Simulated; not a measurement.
Calculated with an electronic-structure code (gas phase, PBE0-D4/def2-TZVP geometries, no zero-point term in ΔE). CBS: MP2 limit from def2 TZ/QZ plus the TZ coupled-cluster correction, frozen cores. This one scheme is used for every species. Functionals use def2-TZVPP. B3LYP here is the variant with VWN-RPA as its local correlation; programs differ in this. One conformer a species, not always the lowest.

`C=C[SiH2][Si](O)(O)F` + NH₃ → `N[Si](O)(O)F` + `C=C[SiH3]`  (cleavage of the Si–Si bond)

`C=C[SiH2][Si](O)(O)F`:

Cartesian coordinates in Å:
```
C -1.566 1.188 0.992
C -1.626 1.039 -0.328
Si -0.281 0.270 -1.361
Si 1.325 -0.790 -0.035
O 0.792 -2.108 0.777
O 1.880 0.259 1.080
F 2.512 -1.280 -0.993
H -2.374 1.648 1.553
H -0.704 0.867 1.570
H -2.519 1.394 -0.843
H -0.865 -0.765 -2.264
H 0.369 1.285 -2.237
H 0.651 -2.919 0.286
H 2.406 -0.088 1.804
```

NH₃:

```xyz
4

N    -0.084    0.010   -0.269
H    -0.619   -0.662    0.267
H     0.890   -0.254   -0.190
H    -0.187    0.906    0.191
```

`N[Si](O)(O)F`:

```xyz
9

N    -0.381    0.003   -1.331
Si   -0.015    0.203    0.304
O     1.596   -0.009    0.416
O    -0.925   -0.789    1.222
F    -0.354    1.635    0.915
H    -1.331   -0.042   -1.655
H     0.252    0.326   -2.043
H     2.039    0.395    1.163
H    -0.881   -1.721    1.009
```

`C=C[SiH3]`:

```xyz
9

C    -0.849    0.079    1.287
C     0.213    0.415    0.561
Si    0.517   -0.231   -1.155
H    -1.607   -0.601    0.909
H    -1.012    0.466    2.290
H     0.937    1.102    0.999
H     0.590    0.886   -2.136
H    -0.595   -1.144   -1.532
H     1.806   -0.971   -1.223
```

(1) Is it downhill or uphill in electronic energy at CCSD(T)/CBS, and by how much? (Estimate.)

(2) What do these levels give: PBE-D4, B3LYP-D4, ωB97X-V, ωB97M-V, B2PLYP, PBE, HF/def2-TZVPP, CCSD/def2-TZVPP, HF/def2-QZVPP, SCS-MP2/def2-QZVPP, HF/CBS(def2), CCSD/CBS(def2)? (An estimate is asked.)

Largest T1 diagnostic among the species: 0.013.

Answers

(1) The program gave: Downhill: ΔE = -20.1 kcal/mol.

(2) The program gave: PBE-D4 -14.5, B3LYP-D4 -18.7, ωB97X-V -19.4, ωB97M-V -21.0, B2PLYP -21.2, PBE -15.8, HF/def2-TZVPP -26.6, CCSD/def2-TZVPP -21.5, HF/def2-QZVPP -26.8, SCS-MP2/def2-QZVPP -22.1, HF/CBS(def2) -26.8, CCSD/CBS(def2) -21.2 kcal/mol.

In def2-TZVPP, CCSD(T) changes the Hartree–Fock value by +6.1 kcal/mol (the triples alone add +1.1 kcal/mol) and MP2 changes it by +4.9 kcal/mol. From PBE to PBE0 (25 % exact exchange), in def2-TZVPP and without D4, ΔE moves by −2.5 kcal/mol. The D4 term adds +2.0 kcal/mol with B3LYP and +1.3 kcal/mol with PBE0; it sums over pairs of atoms, weighted by their polarisabilities, and B3LYP, whose exchange is more repulsive, gets the larger term.

Wall-clock times of runs on species here (4 to 14 atoms): PBE-D4/def2-TZVPP single point (4 runs), 1 to 6.5 s each on 2 to 4 threads, plus one NVIDIA H100 GPU for one of the runs; B97M-V/def2-TZVPP single point (3 runs), 1.2 to 4.8 s each on 2 to 4 threads; CCSD(T)/def2-QZVPP single point, 10 s on 2 threads; PBE0-D4/def2-TZVP vibrational analysis (3 runs), 7.5 to 65 s each on 2 to 4 threads. They ran on AMD EPYC 7R13 or Intel Xeon 6975P-C (where recorded). Some hosts and some GPUs were shared with other jobs. The program was a development build.
